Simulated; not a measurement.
Input (CCSD(T)/aug-cc-pV(D+d)Z):
A basis named .json is the Basis Set Exchange file of that set.

Input:
```yaml
crystal:
  periodic: [false, false, false]
  atoms:
    - {symbol: Al, position_ang: [-0.15526539, -0.72569440, -0.28210757]}
    - {symbol: C, position_ang: [0.39017292, 1.03799155, 0.41475884]}
    - {symbol: H, position_ang: [-0.08535335, 1.20433579, 1.38767278]}
    - {symbol: H, position_ang: [0.02484031, 1.82089132, -0.25900463]}
    - {symbol: H, position_ang: [1.46645436, 1.16248934, 0.53339726]}
    - {symbol: H, position_ang: [-1.72852874, -0.98163855, -0.48322008]}
basis:
  gaussian:
    orbitals: aug-cc-pV_D+d_Z.json
magnetization: {spin_polarized: true, initial_magnetization: 1}
correlation: {method: ccsd_t, electrons: outside_noble_gas}
output: {forces: true}
```

Output:

```
Functional definition: HF
integrals: 0.16 GiB planned
914 factors; integrals over basis functions are off by at most 1.2e-3 eV
mean field: 0.21 GiB planned
mean field evaluation 1: about -7672.6098 eV, gradient 2.2e1 eV
mean field evaluation 2: about -7672.6100 eV, gradient 2.2e1 eV
mean field evaluation 4: about -7675.6636 eV, gradient 2.1e0 eV
mean field evaluation 8: about -7675.7702 eV, gradient 3.6e-3 eV
mean field evaluation 16: about -7675.7676 eV, gradient 2.6e-1 eV
mean field evaluation 32: about -7670.2779 eV, gradient 3.3e-2 eV
mean field evaluation 64: about -7673.6366 eV, gradient 1.5e-1 eV
mean field -7675.77024689 eV, -282.0793537492 hartree, gradient 2.6e-6 eV, S^2 0.754201; 1 other end points of the search recorded, 0 dependent functions left out
determinant -7675.77024689 eV, -282.0793537492 hartree, with singles and doubles -7682.32448699 eV, -282.3202176303 hartree
determinant -7673.63778419 eV, -282.0009871905 hartree, with singles and doubles -7680.41003215 eV, -282.2498627125 hartree
6 core orbitals not correlated
reference -7675.77024689 eV, -282.0793537492 hartree; 6, 5 occupied and 79, 80 virtual orbitals, 914 factors
densities: 0.84 GiB planned
second order -5.68107280 eV of doubles, -0.00000000 eV of singles
coupled cluster: 0.53 GiB planned
cycle   1  -6.52021357 eV  change   -2.5e-1 eV  update   2.1e-2
cycle   2  -6.53233885 eV  change   -1.2e-2 eV  update   6.1e-3
cycle   3  -6.53506544 eV  change   -2.7e-3 eV  update   2.6e-3
cycle   4  -6.53623507 eV  change   -1.2e-3 eV  update   9.5e-4
cycle   5  -6.53651220 eV  change   -2.8e-4 eV  update   3.8e-4
cycle   6  -6.53659622 eV  change   -8.4e-5 eV  update   1.5e-4
cycle   7  -6.53663571 eV  change   -3.9e-5 eV  update   5.5e-5
cycle   8  -6.53664841 eV  change   -1.3e-5 eV  update   1.9e-5
cycle   9  -6.53664679 eV  change    1.6e-6 eV  update   7.0e-6
cycle  10  -6.53664517 eV  change    1.6e-6 eV  update   2.6e-6
cycle  11  -6.53664523 eV  change   -5.8e-8 eV  update   1.1e-6
cycle  12  -6.53664523 eV  change    2.2e-9 eV  update   4.4e-7
perturbative correction -0.18976778 eV, -0.0069738374 hartree
the calculation of the forces begins
Total energy: -7682.49665990 eV, -282.3265448680 hartree
Atom 0 at    -0.155265    -0.725694    -0.282108 Å, force    -0.065384    -0.217496    -0.085811 eV/Å
Atom 1 at     0.390173     1.037992     0.414759 Å, force    -0.045971    -0.302914    -0.116495 eV/Å
Atom 2 at    -0.085353     1.204336     1.387673 Å, force    -0.214768     0.096137     0.443147 eV/Å
Atom 3 at     0.024840     1.820891    -0.259005 Å, force    -0.165482     0.371899    -0.293349 eV/Å
Atom 4 at     1.466454     1.162489     0.533397 Å, force     0.515566     0.074032     0.062220 eV/Å
Atom 5 at    -1.728529    -0.981639    -0.483220 Å, force    -0.023962    -0.021659    -0.009713 eV/Å
Dipole moment:     0.098109     0.074882     0.034603 e Å
```

It need not be the lowest isomer of its formula.
